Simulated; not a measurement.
`FC1(Br)CC1`, charge 0, multiplicity 1.

(1) Give a relaxed structure at PBE0-D4/def2-TZVP. (Best estimate.)

Results:

(1) The program gave:
Z-matrix (Å, degrees):
```
C
Br 1 1.912
C 1 1.476 2 120.4
F 1 1.350 2 111.0 3 -143.3
C 1 1.476 2 120.4 3 73.4
H 3 1.083 1 116.0 2 -141.6
H 3 1.081 1 118.5 2 2.9
H 5 1.081 1 118.5 2 -2.9
H 5 1.083 1 116.0 2 141.6
```
Point group Cs.
This is one stationary point; other conformers may exist.

Wall times of runs on this molecule (9 atoms): PBE0-D4/def2-TZVP relaxation, 8.5 s; PBE0-D4/def2-TZVP vibrational analysis, 48 s. They ran on 4 threads of AMD EPYC 9R45. The hosts were shared, and the program was a development build.
